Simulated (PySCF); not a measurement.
## Where the electron goes

Pt(CS)3(CO), C4OPtS3 (singlet state).
Cartesian coordinates in Å at the PBE0-D3(BJ)/def2-SVP level; atoms count from 1:
```xyz
9
C4OPtS3 angstrom
Pt    -0.0010   -0.0258    0.0039
C     -0.0606   -0.0588    1.9376
S     -0.0634   -0.0208    3.4816
C      1.8292   -0.0671   -0.6171
S      3.3019   -0.0270   -1.0810
C     -0.9072    1.5312   -0.6995
S     -1.5729    2.8175   -1.2353
C     -0.9363   -1.6493   -0.6973
O     -1.4569   -2.5694   -1.1186
```

Theory: TDDFT wB97X-D/def2-SVPD, vertical, gas phase, core orbitals frozen in the response, def2 core potentials past Kr in PySCF. Spin–orbit coupling is left out.

Frontier orbitals with the atoms that hold most of them (Löwdin shares over 4%, at most four atoms; ? is withheld):

```json
{"orbital": "LUMO+2", "ε (eV)": "-0.48", "atoms": "C6 24%, C2 23%, S7 20%, S3 19%"}
{"orbital": "LUMO+1", "ε (eV)": "-0.49", "atoms": "C4 30%, S5 25%, C2 10%, C6 8%"}
{"orbital": "LUMO", "ε (eV)": "-0.88", "atoms": "?"}
{"orbital": "HOMO", "ε (eV)": "-8.50", "atoms": "Pt1 37%, S3 11%, C4 11%, C6 10%"}
{"orbital": "HOMO-1", "ε (eV)": "-8.54", "atoms": "?"}
{"orbital": "HOMO-2", "ε (eV)": "-8.73", "atoms": "Pt1 41%, S7 9%, S3 9%, S5 9%"}
{"orbital": "HOMO-3", "ε (eV)": "-10.80", "atoms": "Pt1 34%, S3 20%, S7 13%, S5 12%"}
```

(1) Which atoms hold the HOMO-1, and with what shares?

(2) Give the leading atoms of the LUMO.

## Answers

(1) Pt1 (bonded to 4 C) 37%; S5 (bonded to C) 11%; C2 (bonded to Pt and S) 11%; C6 (bonded to Pt and S) 10%. By element: platinum 37%, carbon 21% or more, sulfur 11% or more.

(2) C2 (bonded to Pt and S) 19%; C6 (bonded to Pt and S) 19%; C4 (bonded to Pt and S) 18%; S3 (bonded to C) 15%. By element: carbon 56% or more, sulfur 15% or more.

Within 0.005 eV of a neighbour in this list lie LUMO+1/LUMO+2.

Problem. How does S1 compare with the orbital gap of 7.62 eV?

Solution. S1 is at 3.43 eV (f = 0.0009), 4.19 eV below the gap, made of HOMO-2→LUMO (64%), HOMO→LUMO+1/LUMO+2 (≥12%), HOMO-1→LUMO+1/LUMO+2 (≥10%). Its leading pair isn't HOMO and LUMO; the energies of that pair differ by 7.85 eV. 

Problem. One configuration dominates each of S2 and S3. Which, and how do the shares of the two leading atoms of either orbital change from the occupied to the empty one?

Solution. 
- S2 (3.45 eV, f 0.013), HOMO→LUMO (73%): Pt1 37% → at most 15%, S3 11% → 15%, C2 at most 10% → 19%, C6 10% → 19%; the Löwdin share of platinum is 37% in HOMO and at most 15% in LUMO
- S3 (3.48 eV, f 0.011), HOMO-1→LUMO (73%): Pt1 37% → at most 15%, S5 11% → at most 15%, C2 11% → 19%, C6 10% → 19%; the Löwdin share of platinum is 37% in HOMO-1 and at most 15% in LUMO

Orbitals of the list HOMO-3 to LUMO+2 that lie within 0.01 eV of each other are written together with a slash and their weights summed (≥ marks a lower bound); for degenerate orbitals outside that list single weights are arbitrary.

The TDDFT wB97X-D/def2-SVPD run behind this (9 atoms in its input) took 18 min of wall time on one thread of Intel Xeon at 2.5 GHz, with a peak memory of 1.3 GiB. The host was shared with other jobs, which can slow a run.
